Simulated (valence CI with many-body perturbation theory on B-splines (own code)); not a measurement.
E1 transitions of Mc83+

Calculated by configuration interaction combined with many-body perturbation theory (CI+MBPT): four valence electrons over a frozen Dirac-Fock core [Ar] 3d10, radial functions for each j: 11 s, 11 p, 9 d, 7 f, 5 g, 2 h, 1 i, with the one-electron correlation potential Σ1 (screened to all orders), the two-electron term Σ2, the three-electron term Σ3, Breit, model QED; selected single and double excitations, second order for the rest (own B-spline code, finite nucleus).

The last digits are not significant, and no measured levels were compared; by estimate large intervals hold to a few tenths of a per cent, small ones and those within an open d or f shell to about a per cent. The start configuration was taken from a lighter ion of the sequence.

Lines 201 to 238 of 238 in falling wavelength, among levels below 24911 × 10³ cm⁻¹, chosen from the strongest by gf and those to the six lowest levels. Wavelengths and rates use the calculated energies. Electric multipoles are in the length gauge, E1 and E2 with the static RPA response of the core. Weak lines are less certain than strong ones. Lines between different terms over intervals too small for the method are left out, as are lines whose strength nearly cancels. The highest levels of a list are the least certain.

Levels are named by their leading jj configuration (3d3/2^4 stands for four electrons in 3d with j = 3/2), which in mixed levels can hold well under half, so a name can repeat and another be missing. Letters in brackets count levels of one name in rising energy.

| λ vac (Å) | Upper | Lower | A (s⁻¹) | log gf | Branch % |
| --- | --- | --- | --- | --- | --- |
| 7.850 | (4s 4p1/2 4p3/2 4d5/2) J=3 [d] | (4s^2 4p1/2 4d3/2) J=2 | 7.66e+09 | -3.31 | 0.0 |
| 7.836 | (4s 4p1/2 4p3/2 4d5/2) J=2 [d] | (4s^2 4p1/2 4d3/2) J=2 | 1.53e+09 | -4.15 | 0.0 |
| 7.786 | (4s 4p1/2 4p3/2 4d5/2) J=2 [a] | (4s 4p1/2^2 4p3/2) J=1 | 2.58e+10 | -2.93 | 0.3 |
| 7.688 | (4s 4p1/2 4p3/2 4d5/2) J=1 [a] | (4s 4p1/2^2 4p3/2) J=1 | 4.44e+11 | -1.93 | 12.7 |
| 7.667 | (4s 4p1/2 4p3/2 4d5/2) J=2 [b] | (4s 4p1/2^2 4p3/2) J=1 | 3.42e+11 | -1.82 | 3.3 |
| 7.666 | (4s 4p1/2 4p3/2 4d5/2) J=2 [a] | (4s 4p1/2^2 4p3/2) J=2 | 1.95e+11 | -2.07 | 2.4 |
| 7.618 | (4s 4p1/2 4p3/2 4d5/2) J=3 [a] | (4s 4p1/2^2 4p3/2) J=2 | 3.09e+11 | -1.72 | 7.6 |
| 7.616 | (4s 4p1/2 4p3/2 4d5/2) J=1 [b] | (4s 4p1/2^2 4p3/2) J=1 | 1.06e+11 | -2.56 | 0.5 |
| 7.600 | (4s^2 4p3/2 4d5/2) J=2 | (4s^2 4p1/2 4p3/2) J=2 | 7.16e+10 | -2.51 | 3.7 |
| 7.583 | (4s 4p1/2 4p3/2 4d5/2) J=3 [b] | (4s 4p1/2^2 4p3/2) J=2 | 9.97e+10 | -2.22 | 1.1 |
| 7.571 | (4s 4p1/2 4p3/2 4d5/2) J=1 [a] | (4s 4p1/2^2 4p3/2) J=2 | 9.71e+09 | -3.60 | 0.3 |
| 7.568 | (4s^2 4p3/2 4d5/2) J=2 | (4s^2 4p1/2 4p3/2) J=1 | 1.53e+10 | -3.18 | 0.8 |
| 7.562 | (4s 4p1/2 4p3/2 4d5/2) J=1 [c] | (4s 4p1/2^2 4p3/2) J=1 | 1.15e+10 | -3.53 | 0.1 |
| 7.561 | (4s 4p1/2 4p3/2 4d5/2) J=0 | (4s 4p1/2^2 4p3/2) J=1 | 1.90e+12 | -1.79 | 31.9 |
| 7.551 | (4s 4p1/2 4p3/2 4d5/2) J=2 [c] | (4s 4p1/2^2 4p3/2) J=1 | 6.39e+09 | -3.56 | 0.0 |
| 7.551 | (4s 4p1/2 4p3/2 4d5/2) J=2 [b] | (4s 4p1/2^2 4p3/2) J=2 | 2.84e+11 | -1.92 | 2.7 |
| 7.530 | (4s 4p1/2 4p3/2 4d5/2) J=2 [d] | (4s 4p1/2^2 4p3/2) J=1 | 2.39e+11 | -1.99 | 0.6 |
| 7.528 | (4s 4p1/2 4p3/2 4d5/2) J=3 [c] | (4s 4p1/2^2 4p3/2) J=2 | 4.25e+11 | -1.60 | 1.0 |
| 7.522 | (4s^2 4p3/2 4f5/2) J=3 | (4s^2 4p1/2 4d3/2) J=2 | 4.14e+09 | -3.61 | 0.0 |
| 7.510 | (4s^2 4p3/2 4d5/2) J=3 | (4s^2 4p1/2 4p3/2) J=2 | 7.96e+09 | -3.33 | 0.2 |
| 7.501 | (4s 4p1/2 4p3/2 4d5/2) J=1 [b] | (4s 4p1/2^2 4p3/2) J=2 | 2.28e+11 | -2.24 | 1.2 |
| 7.479 | (4s^2 4p3/2 4d5/2) J=1 | (4s^2 4p1/2 4p3/2) J=2 | 1.79e+11 | -2.35 | 5.4 |
| 7.475 | (4s^2 4p3/2 4f5/2) J=2 | (4s^2 4p1/2 4d3/2) J=2 | 9.51e+09 | -3.40 | 0.0 |
| 7.449 | (4s 4p1/2 4p3/2 4d5/2) J=1 [c] | (4s 4p1/2^2 4p3/2) J=2 | 2.95e+10 | -3.13 | 0.2 |
| 7.448 | (4s^2 4p3/2 4d5/2) J=1 | (4s^2 4p1/2 4p3/2) J=1 | 2.56e+10 | -3.19 | 0.8 |
| 7.438 | (4s 4p1/2 4p3/2 4d5/2) J=2 [c] | (4s 4p1/2^2 4p3/2) J=2 | 1.83e+10 | -3.12 | 0.1 |
| 7.431 | (4s 4p1/2 4p3/2 4d5/2) J=3 [d] | (4s 4p1/2^2 4p3/2) J=2 | 8.20e+10 | -2.32 | 0.2 |
| 7.418 | (4s 4p1/2 4p3/2 4d5/2) J=2 [d] | (4s 4p1/2^2 4p3/2) J=2 | 3.38e+11 | -1.86 | 0.8 |
| 7.136 | (4s^2 4p3/2 4f5/2) J=3 | (4s 4p1/2^2 4p3/2) J=2 | 3.87e+09 | -3.68 | 0.0 |
| 6.623 | (4p1/2^2 4p3/2 4d3/2) J=2 | (4s^2 4p1/2 4p3/2) J=2 | 1.03e+10 | -3.47 | 0.1 |
| 6.599 | (4p1/2^2 4p3/2 4d3/2) J=2 | (4s^2 4p1/2 4p3/2) J=1 | 1.93e+10 | -3.20 | 0.1 |
| 6.582 | (4p1/2^2 4p3/2 4d3/2) J=1 | (4s^2 4p1/2 4p3/2) J=2 | 3.84e+09 | -4.13 | 0.0 |
| 6.578 | (4p1/2^2 4p3/2 4d3/2) J=3 | (4s^2 4p1/2 4p3/2) J=2 | 2.90e+10 | -2.88 | 0.1 |
| 6.575 | (4p1/2^2 4p3/2 4d3/2) J=0 | (4s^2 4p1/2 4p3/2) J=1 | 2.66e+10 | -3.76 | 0.1 |
| 6.558 | (4p1/2^2 4p3/2 4d3/2) J=1 | (4s^2 4p1/2 4p3/2) J=1 | 1.89e+10 | -3.44 | 0.1 |
| 6.359 | (4s 4p1/2 4d3/2^2) J=3 | (4s^2 4p1/2 4p3/2) J=2 | 2.69e+10 | -2.94 | 0.1 |
| 5.002 | (4s 4p1/2 4p3/2^2) J=1 [a] | (4s^2 4p1/2^2) J=0 | 5.74e+09 | -4.19 | 0.0 |
| 4.995 | (4s 4p1/2 4p3/2^2) J=1 [b] | (4s^2 4p1/2^2) J=0 | 1.78e+10 | -3.70 | 0.0 |

Task: How does gf follow from A for the line at 7.431 Å?

Result: gf = 1.4992 × (2J+1)_upper × A / σ², with σ = 13457594 cm⁻¹ and 2J+1 = 7: gf = 0.00475.

The calculation behind this took 6 min on one thread of Intel Xeon Platinum 8488C (Sapphire Rapids). The host was shared with other jobs.
